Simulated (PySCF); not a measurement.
Caution: the restricted solution is unstable towards spin-unrestricted or complex orbitals, so a lower solution exists.

## C₃H₄Si (charge 0, multiplicity 1)

Level of theory: B3LYP-D3(BJ)/def2-TZVP run with PySCF. The structure is the planar four-membered ring silacyclobutadiene, C1=C[SiH]=C1; the values are for the restricted closed-shell solution.

HOMO: -4.82 eV
dipole moment: 0.93 D
LUMO: -2.30 eV
HOMO–LUMO gap: 2.52 eV
total energy: -406.1504 Ha
cost: very roughly 30 core-seconds

```xyz
8

C      0.5508    -0.7194     0.2512
C      1.0894     0.4820    -0.0148
Si    -0.7179     0.9727    -0.3368
C     -0.9722    -0.6582     0.0744
H      1.0834    -1.6196     0.5491
H      2.1110     0.8149     0.0034
H     -1.4708     2.1855    -0.7417
H     -1.6736    -1.4578     0.2153
```
